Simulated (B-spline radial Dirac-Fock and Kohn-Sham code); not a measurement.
Bk⁷⁺: input and output of one calculation

ΔSCF core binding energies without Breit or QED terms, calculated with a radial B-spline solver. Keys: rel is the Hamiltonian (dirac, or spin-free x2c and nr, where L3 and M5 stand for the whole 2p and 3d shells), method is hf or an exchange,correlation pair (spin-unpolarised, also for the hole states), nuc the nuclear model, radius_factor scales its radius, rmax is the box in bohr, h the logarithmic mesh step, order the B-spline order, points the quadrature points per cell, c_factor scales the speed of light, and damp, ndamp, maxit and tol steer the iteration. The run stops when the commutator error falls below 10·tol·max(1, Z/10), or the numerical noise floor, and the energy has settled to about 1e-8 Ha; the virial ratio is −V/T.

Input (task.json):

```json
{"items": [{"Z": 97, "q": 7, "cfg": [[1, 0, 2], [2, 0, 2], [2, 1, 6], [3, 0, 2], [3, 1, 6], [3, 2, 10], [4, 0, 2], [4, 1, 6], [4, 2, 10], [4, 3, 14], [5, 0, 2], [5, 1, 6], [5, 2, 10], [5, 3, 4], [6, 0, 2], [6, 1, 6]], "A": 247, "rrms": 5.8153, "do": "settings", "holes": ["K", "L3", "M5"],
  "settings": [{"rel": "dirac", "method": "hf", "nuc": "fermi", "radius_factor": 1.0, "rmax": 45.0, "h": 0.22, "order": 8, "points": 10, "c_factor": 1.0, "maxit": 60, "damp": 0.5, "ndamp": 3, "tol": 1e-08}]}]}
```

Command: `python xray2_run.py task.json out`

Ground-state iterations:

```
iter   energy (Ha)        error
   1   -32151.97382723  3.39e+00
   2   -32169.37494231  4.48e-01
   3   -32172.71571593  1.39e-01
   4   -32173.00493277  4.86e-02
   5   -32173.03806946  1.57e-02
   6   -32173.04178580  3.81e-03
   7   -32173.04213024  3.07e-04
   8   -32173.04213212  7.61e-05
   9   -32173.04213222  1.69e-06
  10   -32173.04213222  2.32e-07
```

The ground state converged in 10 iterations, with total energy -32173.04213 Ha, virial ratio 1.79352 and highest orbital energy -109.99 eV. ΔSCF binding energies: K (1s) 132554.8 eV, L3 (2p3/2) 19623.4 eV, M5 (3d5/2) 4257.3 eV.
